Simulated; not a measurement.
Program: an electronic-structure code.

A structure relaxed at PBE0-D4/def2-TZVP, charge 0, multiplicity 1:

```xyz
17

C     1.473    1.556   -0.563
C     0.462    0.741   -0.274
C    -0.917    0.807   -0.883
C    -1.463   -0.610   -0.711
C    -0.881   -1.046    0.634
C     0.484   -0.404    0.663
C     1.519   -0.826    1.385
H     1.361    2.355   -1.287
H     2.443    1.452   -0.092
H    -0.906    1.155   -1.917
H    -1.533    1.511   -0.308
H    -2.552   -0.658   -0.744
H    -1.075   -1.253   -1.506
H    -0.842   -2.128    0.770
H    -1.491   -0.636    1.448
H     2.478   -0.321    1.358
H     1.440   -1.695    2.027
```

Question: Give its formula and SMILES.

Answer: C7H10, `C=C1CCCC1=C`.

Question: Point group (tolerance 0.08 Å, 0.16 Å for H)?

Answer: Cs.

Question: Summarise the bond lengths by kind.

Answer: 7 × C–C 1.330 to 1.528 Å; 10 × C–H 1.084 to 1.097 Å.

Wall-clock time of a run on this molecule (17 atoms): PBE0-D4/def2-TZVP relaxation, 11 s. It ran on one NVIDIA H100 GPU, with 2 threads of AMD EPYC 7R13. The host and GPU were shared, and the program was a development build.
